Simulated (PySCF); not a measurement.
Stepwise substitution at one centre (In NH2-N(CH3)2). All species are isolated molecules in the gas phase. One relaxed conformer stands for each flexible species; it need not be the lowest. Strings in code marks are SMILES.

The HOMO–LUMO gap from two functionals at the same geometries (PBE0-D3(BJ)/def2-SVP), both in PySCF: PBE-D3(BJ)/def2-TZVP and M06-2X/def2-TZVP. 

```
species                                                   M06-2X/def2-TZVP (eV)
--------------------------------------------------------  ---------------------
0 of 3 NH2 replaced by N(CH3)2 (`[NH2][In]([NH2])[NH2]`)                   7.98
1 of 3 NH2 replaced by N(CH3)2                                             6.81
2 of 3 NH2 replaced by N(CH3)2                                             6.73
```

**Question.** What does PBE-D3(BJ)/def2-TZVP give for each?

**Answer.** 
- 0 of 3 NH2 replaced by N(CH3)2 (`[NH2][In]([NH2])[NH2]`): 3.73
- 1 of 3 NH2 replaced by N(CH3)2: 2.80
- 2 of 3 NH2 replaced by N(CH3)2: 2.70
Over these rows, drawn at random from the members with no instability flagged (it was tested for open shells, ions and some series alone), PBE minus M06-2X: mean -4.10 eV, from -4.25 eV to -4.01 eV.
